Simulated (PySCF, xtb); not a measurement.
C2H6ClFSi2, SMILES F[C@H]1C[SiH2][Si@H]1Cl.

GFN2-xTB in xtb 6.7.1 at its own geometry gives an orbital gap of 3.89 eV and a dipole moment of 3.42 D.

The structure is a stationary point at B3LYP-D3(BJ)/def2-SVP. The structure was generated by enumeration; whether it is a known compound was not checked.

Question: What does M06-2X/def2-TZVP (PySCF) give? (Estimate from the structure and the level; the computed values follow.)

Answer: gap 8.69 eV (levels -8.65 and 0.04 eV), dipole 2.75 D.
